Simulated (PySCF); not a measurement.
Compound: C7H11NOSi.
SMILES with atom numbers: `[N:1]#[C:2][CH2:3][C@@H:4]1[CH2:5][C@H:6]([CH:7]=[O:8])[CH2:9][SiH2:10]1` (hydrogens: H11, H12 on C3; H13 on C4; H14, H15 on C5; H16 on C6; H17 on C7; H18, H19 on C9; H20, H21 on Si10)

Cartesian coordinates in Å at the GFN2-xTB level; atoms count from 1:
```xyz
21
C7H11NOSi angstrom
N      3.787    1.415   -0.249
C      3.129    0.494   -0.084
C      2.269   -0.648    0.099
C      0.870   -0.365   -0.459
C      0.194    0.805    0.265
C     -1.302    0.761   -0.057
C     -2.083    1.736    0.773
O     -2.878    2.530    0.359
C     -1.804   -0.661    0.249
Si    -0.381   -1.808   -0.295
H      2.217   -0.875    1.168
H      2.718   -1.504   -0.412
H      0.982   -0.095   -1.515
H      0.630    1.763   -0.029
H      0.328    0.695    1.345
H     -1.460    0.986   -1.116
H     -1.880    1.642    1.861
H     -2.751   -0.850   -0.253
H     -1.990   -0.758    1.320
H     -0.610   -2.489   -1.568
H      0.006   -2.757    0.753
```

Computed at PBE0/pcSseg-1 (PySCF, non-relativistic), with Q(14N) = 0.02044 b, Q(17O) = −0.0256 b: N1, 14N (I = 1): χzz = -4.643 MHz, η = 0.007; O8, 17O (I = 5/2): χzz = 12.40 MHz, η = 0.593.

Problem. Where would the pure quadrupole (NQR) lines of 14N at N1 fall for the rigid, isolated species?

Solution. From ν± = (3/4)|χ|(1 ± η/3) and ν0 = |χ|η/2: ν+ 3.490 MHz, ν− 3.474 MHz, ν0 0.016 MHz (nitrile nitrogen).

Problem. Find the zero-field quadrupole resonance frequencies of 17O at O8.

Solution. From the eigenvalues of H = χ/[4I(2I − 1)] × [3Iz² − I(I + 1) + η(Ix² − Iy²)], steps between neighbouring levels, labelled as for η = 0: ±1/2↔±3/2 2.468 MHz, ±3/2↔±5/2 3.510 MHz (aldehyde oxygen).

In a crystal, neighbours and librations shift these lines. GFN2-xTB bond lengths can be off by several hundredths of an ångström, more for odd bonds, and the gradients follow them. These gradients aren't converged with respect to the basis.

The run behind these numbers computed NMR shieldings as well. The run took 53 s wall on one thread, Arm Neoverse V2 (aarch64), no GPU, shared host, and the process peaked at 1.1 GiB of memory.

One conformer stands for the species.
